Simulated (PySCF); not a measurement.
**Distorted geometries of Eu(NC)3**

Eu(NC)3 (singlet in the valence; each metal's 4f electrons, 6 of them, lie in its core potential, out of spins and levels). PySCF 2.14.0, RKS r2SCAN, Eu lcecp-1-SVP with ECP52, N def2-SVP, C def2-SVP; non-relativistic Hamiltonian with scalar-relativistic core potentials where named; density fitting; no spin-orbit coupling. Relaxed geometry:

```xyz
7

Eu    0.0000    0.0000    0.0000
N     2.2447    0.0000    0.0000
C     3.4359   -0.0001    0.0000
N    -1.1223    1.9440    0.0000
C    -1.7179    2.9756    0.0000
N    -1.1224   -1.9440    0.0000
C    -1.7180   -2.9755    0.0000
```

Problem. Order these distorted geometries by energy above the relaxed one, lowest first.
A.
```xyz
7

Eu    0.0652    0.1151    0.1832
N     2.4575   -0.0303    0.0498
C     3.3483    0.0357    0.1021
N    -0.9583    2.3288   -0.0869
C    -1.7465    3.0001   -0.1220
N    -1.0868   -1.9997   -0.0242
C    -2.0796   -3.4497   -0.1020
```
B.
```xyz
7

Eu    0.0064    0.0053    0.0085
N     2.2685   -0.0369   -0.0180
C     3.4634    0.0340   -0.0133
N    -1.1791    1.9109    0.0289
C    -1.6941    2.9754   -0.0236
N    -1.1550   -1.9289   -0.0020
C    -1.7101   -2.9598    0.0196
```
C.
```xyz
7

Eu    0.0154    0.0892    0.0166
N     2.2505    0.0855    0.0702
C     3.5004    0.0052    0.0234
N    -1.2213    1.8759   -0.0702
C    -1.7408    3.0720   -0.0169
N    -1.0955   -2.0411   -0.0245
C    -1.7087   -3.0867    0.0013
```

Solution. B (0.04 eV), C (0.90 eV), A (17.30 eV).

Problem. Which forces (eV/Å) act in the one that lies 0.90 eV up?

Solution. 
```
Eu  -0.41 -2.29  0.00
N    5.27 -0.20 -0.21
C   -5.21  0.34  0.20
N   -3.49  8.12  0.32
C    3.15 -7.35 -0.34
N   -0.47 -0.60  0.08
C    1.16  1.96 -0.05
```
Forces carry noise of the integration grid, about 0.01 to 0.03 eV/Å.

No frequency check is given that shows the relaxed geometry to be a minimum. An lcecp potential fixes the number of 4f electrons, so in runs with it no electron can move into or out of that shell.

Timing: 4 timed runs behind this (inputs of 7 atoms) took 7.2 to 30 s of wall time each, on 2 threads of Arm Neoverse V2. The hosts were shared with other jobs, which can slow a run.
